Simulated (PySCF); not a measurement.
**Cost of excited-state runs on `C#C[Si@H](Cl)CC(=C)C`, C$_{6}$H$_{9}$ClSi**

Geometry:
```
atom   x (Å)   y (Å)   z (Å)
  C1   2.982   1.444   0.692
  C2   2.343   0.431   0.583
 Si3   1.375  -1.134   0.365
 Cl4   2.538  -2.423  -0.691
  C5  -0.212  -0.775  -0.640
  C6  -1.265  -0.091   0.176
  C7  -2.293  -0.748   0.689
  C8  -1.060   1.377   0.392
  H9   3.540   2.330   0.792
 H10   1.080  -1.714   1.674
 H11   0.041  -0.154  -1.502
 H12  -0.605  -1.718  -1.026
 H13  -2.431  -1.804   0.530
 H14  -3.043  -0.257   1.286
 H15  -0.095   1.554   0.867
 H16  -1.845   1.793   1.016
 H17  -1.057   1.902  -0.563
```

PySCF with density fitting, on 1 thread of an AMD EPYC 7B13, shared host. Command: `OMP_NUM_THREADS=1 python excited_run.py task.json out`

Task: How long does this run take, and how much memory?
- magnetisability and related constants, B3LYP/pcSseg-1; isotopologues; writes grids

Result: 
```tsv
run	level	basis functions	wall time	peak memory (GiB)
magnetisability and related constants	B3LYP/pcSseg-1	195	40 s	0.91
```
Times from a shared host are rough.
